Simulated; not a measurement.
`NC1=NCB1` + H₂ → `B1C=NC1` + NH₃  (hydrogenolysis of a C–N bond)

Computed with an electronic-structure code on PBE0-D4/def2-TZVP structures; ΔE is electronic, products minus reactants. CCSD(T)/CBS is the MP2 limit (def2-TZVPP, def2-QZVPP) plus CCSD(T) − MP2 in def2-TZVPP, frozen cores. This one scheme is used for every species. DFT in def2-TZVPP. B3LYP here is the variant with VWN-RPA as its local correlation; programs differ in this. HSE06 is defined as in plane-wave codes. Each species was taken in one conformer, which may not be the lowest. Close contacts that the SMILES don't draw, and that count in the energies: B···N 1.81 Å in `NC1=NCB1`; N···B 1.89 Å in `B1C=NC1`.

| level | ΔE (kcal/mol) |
| --- | --- |
| B3LYP-D4 | -0.1 |
| r2SCAN0-D4 | 0.9 |
| BHLYP-D4 | -1.8 |
| HSE06 | 0.4 |

Q: What does CCSD(T)/CBS give? (Estimate.)

A: Computed: -3.3 kcal/mol. The listed levels differ from it by 3.2, 4.2, 1.5, 3.7 kcal/mol.

Largest T1 diagnostic among the species: 0.015.

At CCSD(T), def2-SVP lies +3.6 kcal/mol from the extrapolated value and def2-TZVPP +0.2 kcal/mol. The D4 term adds +1.6 kcal/mol with B3LYP and +0.9 kcal/mol with PBE0; it sums over pairs of atoms, weighted by their polarisabilities, and B3LYP, whose exchange is more repulsive, gets the larger term.

CCSD(T)/CBS has its own doubt, a few kJ/mol and more with outer-core shells, so smaller differences from it don't rank the levels.

Wall times of runs on species here (2 to 10 atoms): CCSD(T)/def2-SVP single point (4 runs), 0.1 to 6.5 s each; B3LYP-D4/def2-TZVPP single point (4 runs), 0.1 to 6 s each; PBE0-D4/def2-TZVP relaxation (4 runs), 0.15 to 40 s each; PBE0-D4/def2-TZVP vibrational analysis (4 runs), 0.15 s to 3.1 min each. They ran on 2 threads of various AMD EPYC and Arm Neoverse processors (where recorded). Some hosts were shared, and the program was a development build.
